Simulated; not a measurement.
These are the eigenvalues of the occupied orbitals of an atom or ion with whole-number occupations (eV). All-electron calculation, Dirac Kohn-Sham, exchange-only B88, spin-unpolarised, spherical densities, point nucleus. Program: a radial shooting solver on a logarithmic mesh with Libxc functionals.

orbital  eigenvalue
1s1/2     -208213.9
2s1/2     -42918.36
2p1/2     -41556.04
2p3/2     -28793.65
3s1/2     -11560.81
3p1/2     -10969.34
3p3/2     -7864.652
3d3/2     -7067.001
3d5/2     -6561.557
4s1/2     -3347.841
4p1/2     -3070.965
4p3/2     -2178.306
4d3/2     -1787.951
4d5/2     -1649.936
4f5/2     -1138.701
4f7/2     -1097.739
5s1/2     -893.8692
5p1/2     -771.5635
5p3/2     -510.8581
5d3/2     -344.5723
5d5/2     -308.8454
6s1/2     -174.0978
6p1/2     -129.0910
5f5/2     -110.9875
5f7/2     -103.0650
6p3/2      -71.0303
6d3/2      -21.3525
6d5/2      -16.4935
7s1/2      -16.1702
7p1/2       -6.5792
7p3/2       -1.9852

Which element is it, and in what charge state? The configuration may be excited. Open shells, if any, fill j = l - 1/2 first.

Answer. Z = 115, moscovium, charge 0: Mc in [Rn] 5f14 6d10 7s2 7p3. The list shows which subshells hold electrons but not how many an open one holds; the 1s level, -7651.7 hartree, gives Z - s = 123.7 by -(Z - s)^2/2, which with screening and relativity narrows Z to a few neighbours, and the depths of the outer levels then fix element, charge and occupations together.

Run time: the run behind this took 0.32 s on one thread (processor not recorded).
